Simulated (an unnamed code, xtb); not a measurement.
## Two isomers of C3H5BN2S

Structure a: `Bc1cn(S)cn1`, a singlet. Structure b: `Bc1nccn1S`, a singlet. Both are isolated molecules in the gas phase, relaxed with r2SCAN-D4/def2-SVP; the shapes shown needn't be the lowest conformers.

a (Å):

```xyz
12

C    -0.0436   -1.4198    0.9883
C    -1.2504   -1.1913    0.3308
C    -0.0069    0.6443    0.3289
B     0.4039   -2.7273    1.6367
N    -1.2233    0.1112   -0.0918
N     0.7074   -0.2340    0.9616
S    -2.4826    0.9576   -0.9080
H     1.4767   -2.8084    2.1809
H    -0.3356   -3.6842    1.5958
H    -2.1068   -1.8345    0.1339
H    -2.0666    0.6823   -2.1704
H     0.2458    1.6850    0.1148
```

b (Å):

```xyz
12

C    -0.6263   -1.4668    0.7180
C    -1.8107    0.1660    1.5316
C    -0.9188    0.7588    0.6478
B    -0.0866   -2.8650    0.4280
N    -1.6265   -1.1724    1.5614
N    -0.1798   -0.2680    0.1340
S     1.1336   -0.0475   -0.9635
H     0.8066   -3.0368   -0.3629
H    -0.5852   -3.7908    1.0123
H    -2.5705    0.6606    2.1390
H    -0.7471    1.7904    0.3450
H     0.4480   -0.3625   -2.0906
```

Problem. Which of the two would you expect CCSD(T)/def2-SVP + ΔMP2/def2-TZVPP electronic energies to favour?

Solution. Too close to call at this level: CCSD(T)/def2-SVP + ΔMP2/def2-TZVPP gives E(b) − E(a) = +2.82 kJ/mol.

The same difference at several levels:

```tsv
level	geometry	E(b) − E(a) (kJ/mol)	departure from the last row (kJ/mol)	job, with rough time for the two
GFN2-xTB	GFN2-xTB	−10.38	−13.21	optimisation
HF/STO-3G	GFN2-xTB	+16.63	+13.81	single point, 0.5 s
r2SCAN-D4/def2-SVP//GFN2-xTB	GFN2-xTB	+6.06	+3.23	single point, 3.7 s
r2SCAN-D4/def2-SVP	r2SCAN-D4/def2-SVP	−2.47	−5.29	optimisation, 80 s
HF/def2-SVP	r2SCAN-D4/def2-SVP	+16.09	+13.27	part of the CCSD(T) run
MP2/def2-SVP	r2SCAN-D4/def2-SVP	+0.03	−2.80	part of the CCSD(T) run
CCSD(T)/def2-SVP	r2SCAN-D4/def2-SVP	+3.91	+1.08	single point
CCSD(T)/def2-SVP + ΔMP2/def2-TZVPP	r2SCAN-D4/def2-SVP	+2.82		single point, 55 s
```

As drawn, both hold the same kinds of bond in the same numbers.

The largest departure from CCSD(T)/def2-SVP + ΔMP2/def2-TZVPP is that of HF/STO-3G, 13.81 kJ/mol. The last row adds to CCSD(T) the change of the MP2 difference between the two basis sets, here −1.08 kJ/mol.

With thermal terms from frequencies at re-optimised GFN2-xTB minima (ideal gas, soft modes damped towards free rotors, one conformer each, 298.15 K, 1 atm): the zero-point term adds +1.22 kJ/mol; ΔH is +3.30 and ΔG +5.30 kJ/mol.

The correlated steps freeze 11 core orbitals. Programs: unnamed code, xtb 6.7.1; the last row on 2 threads of Intel(R) Xeon(R) Platinum 8488C (Sapphire Rapids) on a shared host.
